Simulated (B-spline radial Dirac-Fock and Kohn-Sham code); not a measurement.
Hs⁺: photoemission with 129 eV photons

System: Hs⁺, [Rn] 5f14 6d5 7s2 (predicted ground configuration).

The computed values come from a radial atomic solver: a relativistic central-field model (Hartree-Slater potential of the initial state, Latter tail, multipole expansion of the photon field, Dirac-Fock thresholds). The asymmetry parameter β is from the dipole term alone. Kinetic energies are from the vacuum level. Open shells are spread statistically over j, without multiplet splitting.

The last column is dσ/dΩ = σ/(4π) · [1 − (β/2) P₂(cos θ)] at θ = 0° from the beam of unpolarised light.

```csv
subshell,electrons,binding (eV),kinetic (eV),σ (kb),β,dσ/dΩ (kb/sr)
5f5/2,6,62.11,66.89,11200,0.32,749
5f7/2,8,57.71,71.29,15700,0.31,1060
6s,2,126.7,2.26,283,-0.11,23.8
6p1/2,2,89.91,39.09,810,1.87,4.25
6p3/2,4,58.27,70.73,317,0.65,17.0
6d3/2,2,18.94,110.1,114,1.75,1.11
6d5/2,3,17.08,111.9,119,1.98,≈ 0
7s,2,17.54,111.5,22.1,-0.71,2.38
```

Branching ratios of the spin-orbit partners (statistical value in brackets): 5f 1.40 (1.33), 6p 0.39 (2.00), 6d 1.05 (1.50).

At such low photon energies correlation between channels can change these cross sections by tens of per cent.
